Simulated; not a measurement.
Reaction (substitution at a C–S bond): `C[S][Ti]([F])([F])[Cl]` + `C=C(O)C=N` → `C=C(C=N)OC` + `[F][Ti]([F])([SH])[Cl]`

Program: an electronic-structure code. Geometries: PBE0-D4/def2-TZVP. ΔE: electronic, gas phase. CCSD(T)/CBS is the MP2 limit (def2-TZVPP, def2-QZVPP) plus CCSD(T) − MP2 in def2-TZVPP, frozen cores. DFT in def2-TZVPP. HSE06 is defined as in plane-wave codes. For Ti outer-core shells are correlated without core-valence functions, which leaves a few kJ/mol of doubt a bond. Scalar relativity is left out up to krypton. One conformer a species, not always the lowest.

Task: Is it downhill or uphill in electronic energy at CCSD(T)/CBS, and by how much? (An estimate is asked.)

Result: the program gave: Uphill: ΔE = +74.1 kJ/mol.

Task: What do these levels give: revPBE-D4, B97M-V, r2SCANh-D4, ωB97X-V, ωB97M-V, PBE, PBE0, r2SCANh, HSE06, MP2/def2-SVP, SCS-MP2/def2-QZVPP, MP2/CBS(def2)? (Estimate.)

Result: the program gave: revPBE-D4 80.6, B97M-V 73.2, r2SCANh-D4 77.9, ωB97X-V 66.9, ωB97M-V 69.8, PBE 82.3, PBE0 78.0, r2SCANh 78.0, HSE06 78.2, MP2/def2-SVP 67.5, SCS-MP2/def2-QZVPP 72.5, MP2/CBS(def2) 83.3 kJ/mol.

Largest T1 diagnostic among the species: 0.025, so the coupled-cluster value is less sure than usual.

From PBE to PBE0 (25 % exact exchange), in def2-TZVPP and without D4, ΔE moves by −4.3 kJ/mol. At CCSD(T), def2-SVP lies −15.5 kJ/mol from the extrapolated value and def2-TZVPP −7.0 kJ/mol.

Wall-clock times of runs on species here (6 to 13 atoms): revPBE-D4/def2-TZVPP single point (4 runs), 1.9 to 2.8 s each on 2 to 4 threads, plus one NVIDIA H100 GPU for one of the runs; CCSD(T)/def2-TZVPP single point (4 runs), 10 s to 6.1 min each on 2 to 4 threads, plus one NVIDIA H100 GPU for one of the runs. They ran on Arm Neoverse V1 or Arm Neoverse V2 (where recorded). Some hosts and some GPUs were shared with other jobs. The program was a development build.
